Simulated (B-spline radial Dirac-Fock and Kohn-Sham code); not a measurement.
Calculated with a radial B-spline solver, using a relativistic independent-particle model: LDA orbitals of the hole state, radiative multipoles to third order, Auger rates from the Coulomb interaction with a continuum orbital, Dirac-Fock energies. Free neutral atoms.

Q: Order these holes by natural width, smallest first.
A. La L3 (2p3/2)
B. Sg M5 (3d5/2)
C. Gd L3 (2p3/2)
D. Pr M5 (3d5/2)
E. Sn L2 (2p1/2)

A: D (0.808 eV), E (2.66 eV), A (3.13 eV), C (3.73 eV), B (5.47 eV).
